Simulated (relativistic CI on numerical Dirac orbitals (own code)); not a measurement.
What each ingredient does to the levels of Ts CVII

Base calculation: Dirac-Coulomb-Breit CI, orbitals from a KLI potential per configuration, a model potential for QED, unscaled Slater integrals.

Configurations in the expansion (outside the closed core [Ne]): 3s, 3p, 3d, 4s, 4p, 4d, 4f, 5s, 5p, 5d, 5f, 5g, 6s, 6p, 6d, 7s, 7p. Levels of other configurations are missing.

Variants: (1) QED terms removed. Shifts of the energy above 3s ²S1/2, in eV, for the lowest level and the first level of each name with at least 55 % of one term (blank where a level changes its place among those of its configuration and J or its character, or is not in the variant):

```csv
Level,Base,Δ(1)
3s ²S1/2,0.0,0.0
3p ²P°1/2,297.2,+21.3
3p ²P°3/2,4283.0,+23.2
3d ²D3/2,4611.2,+31.3
3d ²D5/2,5295.6,+30.2
4s ²S1/2,10862.9,+19.1
4p ²P°1/2,10980.8,+27.6
4p ²P°3/2,12597.0,+28.0
4d ²D3/2,12720.7,+31.3
4d ²D5/2,13016.9,+30.8
4f ²F°5/2,13070.2,+31.7
4f ²F°7/2,13200.4,+31.4
5s ²S1/2,15556.5,+25.5
5p ²P°1/2,15613.8,+29.6
5p ²P°3/2,16416.7,+29.7
5d ²D3/2,16476.9,+31.3
5d ²D5/2,16629.4,+31.1
5f ²F°5/2,16656.4,+31.6
5f ²F°7/2,16723.6,+31.4
5g ²G7/2,16726.9,+31.5
5g ²G9/2,16766.1,+31.4
6s ²S1/2,17987.4,+28.1
```

At this charge energies of transitions that change n are usually good to better than 1 %, and those within a shell (Δn = 0) to a few per cent.

Ionisation energy from the two ground configurations alone: base 23035.1 eV; QED terms removed 23066.8 eV.

Timing: of two timed runs behind this, the shorter took 0.43 s of wall time and the longer 1.4 s, on one thread (processor not recorded).
